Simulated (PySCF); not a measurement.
Precursor series Ti F-CH3. Isolated molecules, 0 K electronic values unless said otherwise. One relaxed conformer stands for each flexible species; it need not be the lowest.

The charge on the central atom (Mulliken) from two functionals at the same geometries (BP86-D3(BJ)/def2-SVP), both in PySCF: PBE-D3(BJ)/def2-TZVP and B3LYP-D3(BJ)/def2-TZVP. B3LYP has the VWN-RPA correlation part, as in Gaussian. 

```csv
species,B3LYP-D3(BJ)/def2-TZVP (e)
0 of 4 F replaced by CH3,1.67
1 of 4 F replaced by CH3 ([Ti(F)3(CH3)]),1.49
3 of 4 F replaced by CH3 ([Ti(F)(CH3)3]),1.29
4 of 4 F replaced by CH3 ([Ti(CH3)4]),1.25
```

Question: What does PBE-D3(BJ)/def2-TZVP give for each?

Answer: 
- 0 of 4 F replaced by CH3: 1.48
- 1 of 4 F replaced by CH3 ([Ti(F)3(CH3)]): 1.34
- 3 of 4 F replaced by CH3 ([Ti(F)(CH3)3]): 1.20
- 4 of 4 F replaced by CH3 ([Ti(CH3)4]): 1.18
Over these rows, drawn at random from the members with no instability flagged (it was tested for open shells, ions and some series alone), PBE minus B3LYP-D3(BJ): mean -0.12 e, from -0.18 e to -0.07 e.
